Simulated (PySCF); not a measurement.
PySCF input file for C3H3BFNO, SMILES N#C[C@@H]1COB1F, PBE0/def2-TZVP. Geometry optimised at B3LYP-D3(BJ)/def2-SVP. The structure was generated by enumeration; whether it is a known compound was not checked.

```python
import numpy as np
from pyscf import gto, scf, dft, lo
from pyscf.data import radii
from pyscf.prop.polarizability import rks as pol

mol = gto.M(
    atom='''
    N     2.74947660   -0.27642288   -0.16986365
    C     1.66095015   -0.24192696    0.22787018
    C     0.29094534   -0.20490821    0.69729234
    C    -0.66411462   -1.34241620    0.23139515
    O    -1.59413975   -0.43152532   -0.43323906
    B    -0.80592336    0.62666025   -0.12638141
    F    -1.00598487    1.88261961   -0.44304529
    H     0.25773286   -0.02552277    1.78351681
    H    -0.22540825   -2.04373357   -0.49177213
    H    -1.16874745   -1.88495063    1.04318203
    ''',
    basis='def2-TZVP',
    charge=0,
    spin=0,
    max_memory=1600,
    verbose=4,
)
mf = dft.RKS(mol, xc='pbe0').density_fit(auxbasis='def2-universal-jkfit')
mf.grids.level = 3
mf.conv_tol = 1e-10
mf.max_cycle = 100
mf.kernel()
mf.analyze()

# [left out here: the lines that compute and print the populations, bond orders and multipoles]
```

Program output:

```
[...]
MO #194 energy= 4.65130746584554   occ= 0
MO #195 energy= 4.71700802261249   occ= 0
MO #196 energy= 4.72717877203023   occ= 0
MO #197 energy= 4.8745444627519    occ= 0
MO #198 energy= 5.01695717840588   occ= 0
MO #199 energy= 5.19430981627609   occ= 0
MO #200 energy= 5.21903570983953   occ= 0
MO #201 energy= 5.43881637360522   occ= 0
MO #202 energy= 5.50977269102154   occ= 0
MO #203 energy= 5.52824559982599   occ= 0
MO #204 energy= 5.60587820732909   occ= 0
MO #205 energy= 5.63067927142586   occ= 0
MO #206 energy= 5.69546457514755   occ= 0
MO #207 energy= 5.74532600882898   occ= 0
MO #208 energy= 5.77545449939633   occ= 0
MO #209 energy= 5.89413083130155   occ= 0
MO #210 energy= 6.08148637732766   occ= 0
MO #211 energy= 6.11460837335099   occ= 0
MO #212 energy= 6.7033237273124    occ= 0
MO #213 energy= 6.71832217123744   occ= 0
MO #214 energy= 6.73333902055454   occ= 0
MO #215 energy= 6.85670273774252   occ= 0
MO #216 energy= 6.87390580140039   occ= 0
MO #217 energy= 6.96502667684652   occ= 0
MO #218 energy= 7.04973226809702   occ= 0
MO #219 energy= 7.06359302317316   occ= 0
MO #220 energy= 7.14705945873146   occ= 0
MO #221 energy= 7.17212674047894   occ= 0
MO #222 energy= 7.31778155653384   occ= 0
MO #223 energy= 7.47089184623681   occ= 0
MO #224 energy= 8.37995664116629   occ= 0
MO #225 energy= 8.39976481227462   occ= 0
MO #226 energy= 8.81467364083559   occ= 0
MO #227 energy= 8.94408623338866   occ= 0
MO #228 energy= 9.03549418780912   occ= 0
MO #229 energy= 16.1836345867887   occ= 0
MO #230 energy= 22.3551721250161   occ= 0
MO #231 energy= 22.6561147672634   occ= 0
MO #232 energy= 23.4725571529874   occ= 0
MO #233 energy= 32.1929649047727   occ= 0
MO #234 energy= 43.996723029122    occ= 0
MO #235 energy= 57.3933284197517   occ= 0
 ** Mulliken pop on meta-lowdin orthogonal AOs  **
 ** Mulliken pop  **
pop of  0 N 1s            1.99993
pop of  0 N 2s            1.57116
pop of  0 N 3s            0.01586
pop of  0 N 4s            0.00032
pop of  0 N 5s            0.00012
pop of  0 N 2px           1.41590
pop of  0 N 2py           1.07856
pop of  0 N 2pz           1.12292
pop of  0 N 3px           0.00177
pop of  0 N 3py           0.00066
pop of  0 N 3pz           0.00072
pop of  0 N 4px           0.00106
pop of  0 N 4py           0.00006
pop of  0 N 4pz           0.00018
pop of  0 N 3dxy          0.00262
pop of  0 N 3dyz          0.00034
pop of  0 N 3dz^2         0.00195
pop of  0 N 3dxz          0.00486
pop of  0 N 3dx2-y2       0.00617
pop of  0 N 4dxy          0.00002
pop of  0 N 4dyz          0.00000
pop of  0 N 4dz^2         0.00005
pop of  0 N 4dxz          0.00012
pop of  0 N 4dx2-y2       0.00023
pop of  0 N 4f-3          0.00007
pop of  0 N 4f-2          0.00003
pop of  0 N 4f-1          0.00000
pop of  0 N 4f+0          0.00017
pop of  0 N 4f+1          0.00011
pop of  0 N 4f+2          0.00035
pop of  0 N 4f+3          0.00042
pop of  1 C 1s            1.99990
pop of  1 C 2s            0.93655
pop of  1 C 3s            0.01016
pop of  1 C 4s            0.00068
pop of  1 C 5s            0.00022
pop of  1 C 2px           1.00616
pop of  1 C 2py           0.95266
pop of  1 C 2pz           0.95729
pop of  1 C 3px           0.01245
pop of  1 C 3py           0.00191
pop of  1 C 3pz           0.00383
pop of  1 C 4px           0.00055
pop of  1 C 4py           0.00036
pop of  1 C 4pz           0.00026
pop of  1 C 3dxy          0.00162
pop of  1 C 3dyz          0.00019
pop of  1 C 3dz^2         0.00096
pop of  1 C 3dxz          0.00165
pop of  1 C 3dx2-y2       0.00179
pop of  1 C 4dxy          0.00033
pop of  1 C 4dyz          0.00006
pop of  1 C 4dz^2         0.00013
pop of  1 C 4dxz          0.00041
pop of  1 C 4dx2-y2       0.00015
pop of  1 C 4f-3          0.00066
pop of  1 C 4f-2          0.00022
pop of  1 C 4f-1          0.00001
pop of  1 C 4f+0          0.00063
pop of  1 C 4f+1          0.00074
pop of  1 C 4f+2          0.00141
pop of  1 C 4f+3          0.00165
pop of  2 C 1s            1.99990
pop of  2 C 2s            0.98517
pop of  2 C 3s            0.00248
pop of  2 C 4s            0.00176
pop of  2 C 5s            0.00015
pop of  2 C 2px           1.01519
pop of  2 C 2py           1.11546
pop of  2 C 2pz           1.13777
pop of  2 C 3px           0.00305
pop of  2 C 3py           0.00226
pop of  2 C 3pz           0.00230
pop of  2 C 4px           0.00175
pop of  2 C 4py           0.00054
pop of  2 C 4pz           0.00102
pop of  2 C 3dxy          0.00049
pop of  2 C 3dyz          0.00064
pop of  2 C 3dz^2         0.00081
pop of  2 C 3dxz          0.00169
pop of  2 C 3dx2-y2       0.00145
pop of  2 C 4dxy          0.00027
pop of  2 C 4dyz          0.00009
pop of  2 C 4dz^2         0.00043
pop of  2 C 4dxz          0.00024
pop of  2 C 4dx2-y2       0.00024
pop of  2 C 4f-3          0.00022
pop of  2 C 4f-2          0.00006
pop of  2 C 4f-1          0.00015
pop of  2 C 4f+0          0.00093
pop of  2 C 4f+1          0.00011
pop of  2 C 4f+2          0.00029
pop of  2 C 4f+3          0.00056
pop of  3 C 1s            1.99991
pop of  3 C 2s            1.01911
pop of  3 C 3s            0.00336
pop of  3 C 4s            0.00080
pop of  3 C 5s            0.00005
pop of  3 C 2px           0.91365
pop of  3 C 2py           0.94583
pop of  3 C 2pz           1.05800
pop of  3 C 3px           0.00482
pop of  3 C 3py           0.00470
pop of  3 C 3pz           0.00388
pop of  3 C 4px           0.00028
pop of  3 C 4py           0.00037
pop of  3 C 4pz           0.00060
pop of  3 C 3dxy          0.00257
pop of  3 C 3dyz          0.00225
pop of  3 C 3dz^2         0.00252
pop of  3 C 3dxz          0.00235
pop of  3 C 3dx2-y2       0.00204
pop of  3 C 4dxy          0.00018
pop of  3 C 4dyz          0.00029
pop of  3 C 4dz^2         0.00016
pop of  3 C 4dxz          0.00033
pop of  3 C 4dx2-y2       0.00032
pop of  3 C 4f-3          0.00011
pop of  3 C 4f-2          0.00112
pop of  3 C 4f-1          0.00046
pop of  3 C 4f+0          0.00010
pop of  3 C 4f+1          0.00006
pop of  3 C 4f+2          0.00015
pop of  3 C 4f+3          0.00015
pop of  4 O 1s            1.99995
pop of  4 O 2s            1.61465
pop of  4 O 3s            0.00325
pop of  4 O 4s            0.00108
pop of  4 O 5s            0.00004
pop of  4 O 2px           1.66260
pop of  4 O 2py           1.41950
pop of  4 O 2pz           1.66011
pop of  4 O 3px           0.00223
pop of  4 O 3py           0.00470
pop of  4 O 3pz           0.00243
pop of  4 O 4px           0.00064
pop of  4 O 4py           0.00033
pop of  4 O 4pz           0.00052
pop of  4 O 3dxy          0.00387
pop of  4 O 3dyz          0.00133
pop of  4 O 3dz^2         0.00259
pop of  4 O 3dxz          0.00411
pop of  4 O 3dx2-y2       0.00182
pop of  4 O 4dxy          0.00024
pop of  4 O 4dyz          0.00008
pop of  4 O 4dz^2         0.00028
pop of  4 O 4dxz          0.00040
pop of  4 O 4dx2-y2       0.00012
pop of  4 O 4f-3          0.00002
pop of  4 O 4f-2          0.00006
pop of  4 O 4f-1          0.00010
pop of  4 O 4f+0          0.00017
pop of  4 O 4f+1          0.00010
pop of  4 O 4f+2          0.00004
pop of  4 O 4f+3          0.00024
pop of  5 B 1s            1.99966
pop of  5 B 2s            0.66300
pop of  5 B 3s            0.00958
pop of  5 B 4s            0.00037
pop of  5 B 5s            0.00107
pop of  5 B 2px           0.61208
pop of  5 B 2py           0.55517
pop of  5 B 2pz           0.50584
pop of  5 B 3px           0.01463
pop of  5 B 3py           0.01774
pop of  5 B 3pz           0.00823
pop of  5 B 4px           0.00095
pop of  5 B 4py           0.00204
pop of  5 B 4pz           0.00040
pop of  5 B 3dxy          0.00380
pop of  5 B 3dyz          0.00504
pop of  5 B 3dz^2         0.00107
pop of  5 B 3dxz          0.00158
pop of  5 B 3dx2-y2       0.00248
pop of  5 B 4dxy          0.00107
pop of  5 B 4dyz          0.00092
pop of  5 B 4dz^2         0.00043
pop of  5 B 4dxz          0.00054
pop of  5 B 4dx2-y2       0.00129
pop of  5 B 4f-3          0.00076
pop of  5 B 4f-2          0.00050
pop of  5 B 4f-1          0.00094
pop of  5 B 4f+0          0.00058
pop of  5 B 4f+1          0.00021
pop of  5 B 4f+2          0.00061
pop of  5 B 4f+3          0.00062
pop of  6 F 1s            1.99997
pop of  6 F 2s            1.76055
pop of  6 F 3s            0.00279
pop of  6 F 4s            0.00081
pop of  6 F 5s            0.00002
pop of  6 F 2px           1.88671
pop of  6 F 2py           1.74724
pop of  6 F 2pz           1.85041
pop of  6 F 3px           0.00289
pop of  6 F 3py           0.00048
pop of  6 F 3pz           0.00172
pop of  6 F 4px           0.00031
pop of  6 F 4py           0.00055
pop of  6 F 4pz           0.00034
pop of  6 F 3dxy          0.00167
pop of  6 F 3dyz          0.00216
pop of  6 F 3dz^2         0.00123
pop of  6 F 3dxz          0.00014
pop of  6 F 3dx2-y2       0.00361
pop of  6 F 4dxy          0.00018
pop of  6 F 4dyz          0.00026
pop of  6 F 4dz^2         0.00018
pop of  6 F 4dxz          0.00002
pop of  6 F 4dx2-y2       0.00056
pop of  6 F 4f-3          0.00015
pop of  6 F 4f-2          0.00002
pop of  6 F 4f-1          0.00008
pop of  6 F 4f+0          0.00004
pop of  6 F 4f+1          0.00000
pop of  6 F 4f+2          0.00009
pop of  6 F 4f+3          0.00009
pop of  7 H 1s            0.82404
pop of  7 H 2s            0.00495
pop of  7 H 3s            0.00268
pop of  7 H 2px           0.00014
pop of  7 H 2py           0.00014
pop of  7 H 2pz           0.00067
pop of  8 H 1s            0.85291
pop of  8 H 2s            0.00555
pop of  8 H 3s            0.00290
pop of  8 H 2px           0.00019
pop of  8 H 2py           0.00046
pop of  8 H 2pz           0.00054
pop of  9 H 1s            0.85900
pop of  9 H 2s            0.00554
pop of  9 H 3s            0.00278
pop of  9 H 2px           0.00038
pop of  9 H 2py           0.00032
pop of  9 H 2pz           0.00050
 [note: PySCF takes these on meta-Lowdin orbitals]
 ** Mulliken atomic charges  **
charge of    0N =     -0.22674
charge of    1C =      0.10444
charge of    2C =     -0.27748
charge of    3C =      0.02947
charge of    4O =     -0.38757
charge of    5B =      0.58682
charge of    6F =     -0.26524
charge of    7H =      0.16737
charge of    8H =      0.13744
charge of    9H =      0.13149
Dipole moment(X, Y, Z, Debye): -2.68573, -1.40913,  2.15428
Mulliken charges [-0.0057 -0.3008 -0.0772 -0.0357 -0.2492  0.4763 -0.2283  0.1525  0.1428
  0.1254] spin [0. 0. 0. 0. 0. 0. 0. 0. 0. 0.]
lowdin charges [ 0.0613 -0.1758 -0.1457 -0.147   0.3695 -0.7998  0.3659  0.1963  0.1409
  0.1345] spin [0. 0. 0. 0. 0. 0. 0. 0. 0. 0.]
meta_lowdin charges [-0.2267  0.1044 -0.2775  0.0295 -0.3876  0.5868 -0.2652  0.1674  0.1374
  0.1315] spin [0. 0. 0. 0. 0. 0. 0. 0. 0. 0.]
IAO charges [-0.2492  0.1408 -0.3625 -0.0253 -0.4275  0.6832 -0.2895  0.199   0.1685
  0.1625] spin [0. 0. 0. 0. 0. 0. 0. 0. 0. 0.]
bond order N1-C2: Mayer 3.064, Wiberg (Lowdin) 3.301
bond order N1-C3: Mayer 0.021, Wiberg (Lowdin) 0.239
bond order C2-C3: Mayer 0.998, Wiberg (Lowdin) 1.271
bond order C2-C4: Mayer 0.028, Wiberg (Lowdin) 0.146
bond order C3-C4: Mayer 0.985, Wiberg (Lowdin) 1.071
bond order C3-O5: Mayer 0.005, Wiberg (Lowdin) 0.190
bond order C4-O5: Mayer 0.943, Wiberg (Lowdin) 1.246
bond order C2-B6: Mayer 0.046, Wiberg (Lowdin) 0.185
bond order C3-B6: Mayer 0.905, Wiberg (Lowdin) 1.029
bond order C4-B6: Mayer 0.063, Wiberg (Lowdin) 0.490
bond order O5-B6: Mayer 1.332, Wiberg (Lowdin) 1.858
bond order B6-F7: Mayer 1.216, Wiberg (Lowdin) 2.124
bond order C3-H8: Mayer 0.912, Wiberg (Lowdin) 0.752
bond order C4-H9: Mayer 0.948, Wiberg (Lowdin) 0.880
bond order C4-H10: Mayer 0.941, Wiberg (Lowdin) 0.884
dipole / D [-2.6857 -1.4091  2.1543] traceless quadrupole (Buckingham) / D A [[-16.4725   2.9075  -0.918 ]
 [  2.9075   6.9788  -0.192 ]
 [ -0.918   -0.192    9.4937]]
ESP charges [-0.4659  0.4246 -0.5884  0.1639 -0.4451  0.7883 -0.2878  0.2233  0.1027
  0.0845]
Isotropic polarizability 50.690517534
Polarizability anisotropy 19.3872540799
 [note: both in bohr^3; this anisotropy is taken from the diagonal elements alone, so it depends on the frame; the off-diagonal elements (xy 0.36, xz -2.50, yz -1.33) make the rotation-invariant value somewhat larger]
```

The run converged.

Cost: roughly 2.2 core-minutes.
